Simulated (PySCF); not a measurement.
## Where the electron goes

Compound: C8H11GaO.
Structure used (PBE0-D3(BJ)/def2-SVP), in Å, numbered top down from 1:
```xyz
21
C8H11GaO angstrom
C      4.039    0.097    0.254
C      3.694    1.343   -0.188
O      2.366    1.451   -0.315
C      1.796    0.258    0.047
Ga    -0.127    0.048   -0.020
C     -1.271   -1.498    0.457
C     -2.615   -1.069   -0.152
C     -2.826    0.450   -0.022
C     -1.619    1.228   -0.567
C      2.809   -0.603    0.406
H      5.046   -0.269    0.445
H      4.279    2.225   -0.444
H     -1.344   -1.561    1.559
H     -0.934   -2.486    0.110
H     -3.466   -1.608    0.299
H     -2.627   -1.331   -1.227
H     -2.962    0.692    1.048
H     -3.766    0.744   -0.520
H     -1.645    1.270   -1.671
H     -1.575    2.270   -0.216
H      2.676   -1.630    0.741
```

The calculation used TDDFT PBE0/def2-SVPD, vertical, gas phase, core orbitals frozen in the response (PySCF). The PBE0/def2-SVPD calculation is non-relativistic and has no spin–orbit coupling, an omission that weighs most on gallium.

Frontier orbitals with the atoms that hold most of them (Löwdin shares over 4%, at most four atoms; ? is withheld):

```csv
orbital,ε (eV),atoms
HOMO-3,-8.16,"C10 28%, C1 28%, O3 24%, C4 7%"
HOMO-2,-7.93,"Ga5 17%, C4 16%, C6 13%, C9 12%"
HOMO-1,-6.82,?
HOMO,?,"C4 29%, C2 26%, C1 14%, C10 14%"
LUMO,-1.17,?
LUMO+1,0.13,Ga5 54%
LUMO+2,0.73,"C2 20%, C1 19%, Ga5 12%, C4 12%"
```

(1) Give the leading atoms of the LUMO.

(2) Give the leading atoms of the HOMO-1.

(3) What is the HOMO energy, and the HOMO–LUMO gap?

Results:

(1) Ga5 (bonded to 3 C) 35%; C4 (bonded to C, Ga and O) 14%; C10 (bonded to 2 C and H) 10%; C2 (bonded to C, O and H) 8%. By element: gallium 35%, carbon 32% or more.

(2) C9 (bonded to C, Ga and 2 H) 26%; C6 (bonded to C, Ga and 2 H) 26%; Ga5 (bonded to 3 C) 20%; C8 (bonded to 2 C and 2 H) 4%. By element: carbon 56% or more, gallium 20%.

(3) ε(HOMO) = -6.79 eV; the gap is 5.62 eV (0.2064 hartree).

Q: How does S1 compare with the orbital gap of 5.62 eV?

A: S1 is at 4.35 eV (f = 0.0000), 1.27 eV below the gap, made of HOMO-1→LUMO (98%). Its leading pair isn't HOMO and LUMO; the energies of that pair differ by 5.65 eV. Without the coupling terms of the response equations the lowest excitation would equal the gap.

Q: One configuration dominates each of S1, S2, S3, S4 and S5. Which, and how do the shares of the two leading atoms of either orbital change from the occupied to the empty one?

A: 
- S1 (4.35 eV, f 0.0000), HOMO-1→LUMO (98%): C9 26% → at most 9%, C6 26% → at most 9%, Ga5 20% → 35%, C4 at most 5% → 14%
- S2 (4.92 eV, f 0.331), HOMO→LUMO (97%): C4 29% → 14%, C2 26% → 8%, Ga5 at most 15% → 35%
- S3 (5.43 eV, f 0.0009), HOMO-2→LUMO (98%): Ga5 17% → 35%, C4 16% → 14%
- S4 (5.93 eV, f 0.015), HOMO-1→LUMO+1 (88%): C9 26% → at most 4%, C6 26% → at most 4%, Ga5 20% → 54%
- S5 (5.96 eV, f 0.0076), HOMO→LUMO+1 (85%): C4 29% → at most 4%, C2 26% → at most 4%, Ga5 at most 15% → 54%

Löwdin shares depend on the basis, the more so with diffuse functions.

On Arm Neoverse N1, one thread, no GPU, shared host with 64 logical CPUs at a one-minute load of 51, this took 18 min of wall time (with the writing of density and orbital grids) and 1.4 GiB of memory at its peak.

One conformer stands for the species.
